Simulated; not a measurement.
Values are calculated unless marked as measured or tabulated.
Spin polarisation of the 5f3 shell in U+. Start: [Rn] 5f(up 1.5, down 1.5) 7s2; electrons of 5f are moved from spin down to spin up, other shells keep equal spins. Level of theory: scalar-relativistic Kohn-Sham, r2SCAN, spin-polarised, spherical densities, finite nucleus; meta-GGA in the generalised Kohn-Sham scheme; Fermi nuclear charge, rms radius of each element as measured or else 0.836 A^(1/3) + 0.57 fm (a radial shooting solver on a logarithmic mesh with Libxc functionals).

moment (Bohr magnetons),E - E(0) (eV),e(5f up) (eV),e(5f down) (eV),7s down minus up (eV)
0,0.000,-10.437,-10.437,0.000
0.75,-0.103,-10.700,-10.150,0.087
1.5,-0.413,-10.940,-9.839,0.176
2.25,-0.930,-11.158,-9.502,0.267
3,-1.656,-11.352,-9.138,0.360

At moment 3 the spin-polarisation energy is -1.656 eV and the 5f exchange splitting 2.214 eV, that is 0.738 eV per Bohr magneton; E = -I m^2/4 would give I = 0.736 eV.

Time and hardware: 5 timed runs behind this needed 0.3 to 0.33 s of wall time each (median 0.31 s), on one thread (processor not recorded).
